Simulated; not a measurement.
Input:

Input:
```yaml
crystal:
  periodic: [false, false, false]
  atoms:
    - {symbol: B, position_ang: [0.78637393, -0.99326566, 0.99886838]}
    - {symbol: F, position_ang: [2.06679956, -1.12882836, 0.85490990]}
    - {symbol: I, position_ang: [-0.42515218, 0.28539214, -0.23940625]}
basis:
  gaussian:
    orbitals: def2-TZVPD
hamiltonian:
  xc: {name: B3LYP}
magnetization: {spin_polarized: true, initial_magnetization: 1}
output: {forces: true}
```

Q: Predict the final energy.

A: -422.55888 Eh (B3LYP/def2-TZVPD). The basis has 136 functions.

It need not be the lowest isomer of its formula.
